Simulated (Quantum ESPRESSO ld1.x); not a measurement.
Results of a calculation; reference values are marked as such.
All-electron atom: No2+ in [Rn] 5f13 6f1 (not the ground configuration). Code: ld1.x of Quantum ESPRESSO 7.5. Model: Dirac Kohn-Sham, Engel-Vosko exchange with Perdew-Wang LDA correlation, spin-unpolarised, spherical densities, point nucleus; open shells fill j = l - 1/2 first.

Normalised radial functions P(r) = r R(r) (large component), r in bohr:

```
   r/bohr * 7s1/2, o 6f5/2 (the largest magnitude, 0.683, reaches the edge; | marks zero, & curves that meet)
 0.000492                             o*
 0.000582                             o*
0.0006885                             o*
0.0008145                             o*
0.0009635                             o*
  0.00114                             o *
 0.001337                             o *
 0.001582                             o *
 0.001872                             o *
 0.002214                             o *
 0.002619                             o *
 0.003098                             o *
 0.003665                             o *
 0.004335                             o *
 0.005128                             o *
 0.006066                             o *
 0.007119                             o *
 0.008421                             o*
 0.009962                             o*
  0.01178                             &
  0.01394                             &
  0.01649                            *o
  0.01951                           * o
  0.02308                          *  o
   0.0273                          *  o
  0.03229                          *  o
   0.0382                          *  o
  0.04483                           * o
  0.05303                             &
  0.06273                             o *
   0.0742                             |o  *
  0.08778                             |o   *
   0.1038                             |o  *
   0.1228                             | &
   0.1453                            *| o
   0.1719                         *   | o
   0.2033                       *     |  o
   0.2386                        *    | o
   0.2822                           * | o
   0.3339                             o   *
    0.395                            o|       *
   0.4672                          o  |        *
   0.5527                         o   |    *
   0.6538                         o * |
   0.7734                   *     o   |
   0.9149                *        o   |
    1.082                 *        o  |
     1.28                       *    o|
    1.502                             |o  *
    1.777                             |  o          *
    2.102                             |     o               *
    2.487                             |        o                 *
    2.942                             |           o              *
     3.48                             |              o       *
    4.117                             |               *o
     4.87                             |         *        o
    5.761                             |    *           o
    6.814                             | *           o
    7.997                             |*         o
     9.46                             *      o
    11.19                             *   o
    13.24                             * o
    15.66                             &
    18.52                             &
```

7s1/2 (empty): eigenvalue -20.908 eV, 6 radial nodes at r = 0.0125, 0.0532, 0.137, 0.298, 0.621, 1.42 bohr, <r> = 2.98 bohr, 90 % of the charge inside 4.22 bohr. 6f5/2: eigenvalue -6.489 eV, 2 radial nodes at r = 0.350, 1.39 bohr, <r> = 5.63 bohr, 90 % of the charge inside 8.36 bohr.

The run behind this took 1.3 s of wall time on one thread of Intel Xeon at 2.6 GHz. The host was shared, so the time is rough.
